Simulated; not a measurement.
Results of a calculation; reference values are marked as such.
All-electron atom: the rhenium ion Re3+ in [Xe] 4f14 5d4.

Code: a radial shooting solver on a logarithmic mesh with Libxc functionals. Model: Dirac Kohn-Sham, HCTH/407, spin-unpolarised, spherical densities, finite nucleus; open shells are shared between the two j in proportion to 2j + 1; Fermi nuclear charge, rms radius 5.3698 fm.

Energy parts (hartree):
total: -16722.7525
kinetic: 18897.8854
electron-nucleus: -41743.8848
Hartree: 6465.3889
exchange-correlation: -342.1419

Orbitals (lengths in bohr, moments of r in powers of bohr; r(max) is where P^2 peaks; r(90%) holds 90 % of the orbital's charge):
orbital  occ.  eigenvalue (hartree)      <r^2>  r(90%)   r(max)  small-component weight
1s1/2       2             -2629.243  0.0004484  0.0329  0.01125                8.01e-02
2s1/2       2             -456.8837   0.006821   0.118  0.06474                1.82e-02
2p1/2       2             -437.4720   0.004858   0.104  0.04802                1.83e-02
2p3/2       4             -384.5731   0.006055   0.114  0.05496                1.65e-02
3s1/2       2             -106.6960    0.04447   0.290   0.1823                6.02e-03
3p1/2       2             -97.98751    0.04072   0.281   0.1705                5.96e-03
3p3/2       4             -86.48960    0.04727   0.302   0.1847                5.44e-03
3d3/2       4             -71.80362    0.03653   0.274   0.1444                5.33e-03
3d5/2       6             -69.30236    0.03832   0.280   0.1483                5.18e-03
4s1/2       2             -23.17136     0.2191   0.633   0.4130                2.00e-03
4p1/2       2             -19.52791     0.2252   0.647   0.4122                1.91e-03
4p3/2       4             -16.84009     0.2600   0.695   0.4421                1.70e-03
4d3/2       4             -10.83976     0.2812   0.738   0.4377                1.51e-03
4d5/2       6             -10.34179     0.2941   0.755   0.4471                1.45e-03
4f5/2       6              -2.76736     0.4058   0.939   0.4132                1.06e-03
4f7/2       8              -2.67385     0.4185   0.954   0.4181                1.04e-03
5s1/2       2              -4.24725      1.195    1.48   0.9368                4.61e-04
5p1/2       2              -3.13555      1.432    1.63   1.0000                3.86e-04
5p3/2       4              -2.72153      1.685    1.77    1.081                3.32e-04
5d3/2     1.6              -1.25149      3.112    2.49    1.346                1.83e-04
5d5/2     2.4              -1.20956      3.287    2.56    1.382                1.74e-04
6s1/2       0              -1.08130      7.232    3.63    2.299                8.53e-05
6p1/2       0              -0.83618      9.615    4.18    2.693                6.41e-05
6p3/2       0              -0.77935      10.83    4.41    2.902                5.78e-05

The highest occupied level is 5d5/2 at -32.914 eV. Summed over all electrons, <r^2> = 36.24 bohr^2, which gives a Langevin (diamagnetic) susceptibility term of -28.7 x 10^-6 cm^3/mol. The electron density at the nucleus is 1.545e+06 e/bohr^3. For comparison, the ionisation energy in NIST's Atomic Spectra Database is 39 eV (theoretical). In exact Kohn-Sham theory the highest level is minus the ionisation energy, but local and semilocal functionals leave it too shallow, through self-interaction and a potential that decays too fast; potentials with the right tail come closer.

Beside tabulated values, note that spin-unpolarised runs miss the spin-polarisation part of the exchange energy of open shells.

Run time: the calculation behind this took 0.27 s of wall time on one thread (processor not recorded).
